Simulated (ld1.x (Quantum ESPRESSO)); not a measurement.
**Pseudopotential generation for astatine (At): TM semilocal, BP86, scalar-relativistic.**

astatine, norm-conserving Troullier–Martins (semilocal form), made with ld1.x (Quantum ESPRESSO) 7.5 (BP86, scalar-relativistic). Core [Xe] 4f14 5d10, reference 6s2 6p4.5 (charge +0.5). Waves: 6p (bound): rc 2.25 bohr; 6s (bound): rc 1.30 bohr. Local part: the s channel. Core correction: Bessel-smoothed model core, default radius (core density twice the valence density).

(1) Estimate the cutoffs (Ry, on a coarse ladder) from which the occupation-weighted sum of valence levels, in a spherical-Bessel basis at the reference potential, stays within 10 and 1 mRy of its value at 400 Ry.

(2) Which valence shell sets the plane-wave cutoff?

(3) Tests: 6s2 6p5; 6s2 6p4; 6s2 6p3; 6s2 6p2; 6s1 6p6; 6s2 6p1; 6s2 6p5.3. Which has the largest error in its energy relative to the reference configuration, and how large is it?

Answers

(1) 140 Ry and 230 Ry.

(2) 6s: its level needs 200 Ry to come within 1 mRy, against 25 Ry for 6p.

(3) 6s2 6p1, with -207 meV (all-electron minus pseudo) on +90.25 eV.

Time and hardware: the calculation behind this took 1.8 s of wall time on one thread (processor not recorded).
